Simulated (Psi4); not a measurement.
Approach curve of the dimer C3H9Al ··· F2 (SMILES [CH3][Al]([CH3])[CH3] and FF). Monomers: optimised at B3LYP-D3(BJ) (def2-SVP and def2-TZVP), held rigid. Orientation: lowest of the rigid-body minima from ten starts at GFN2-xTB (searched outside a hard wall at short contacts). The monomers approach along the line of their centres of mass (distance R); nothing else relaxes. The shortest distances reach bonding range, where SAPT0 and rigid monomers are unreliable.

SCS-MP2/aug-cc-pVDZ = DF-SCS-MP2/aug-cc-pVDZ, frozen core, counterpoise-corrected run with Psi4 1.11; SAPT0/jun-cc-pVDZ, frozen core (Psi4).

Interaction energies in kJ/mol:

```
R / Å  SCS-MP2/aug-cc-pVDZ
-----  -------------------
2.13                161.42
2.27                 92.77
2.54                 32.00
2.70                 16.32
2.94                  4.73
3.09                  1.28
3.43                 -1.68
3.68                 -1.97
4.19                 -1.39
4.93                 -0.57
5.88                 -0.17
7.20                 -0.04
```

Q: What does SAPT0/jun-cc-pVDZ give at the same points?

A: 2.13: 163.50; 2.27: 89.43; 2.54: 27.37; 2.70: 12.69; 2.94: 2.59; 3.09: -0.18; 3.43: -2.24; 3.68: -2.24; 4.19: -1.45; 4.93: -0.61; 5.88: -0.20; 7.20: -0.06 (kJ/mol).
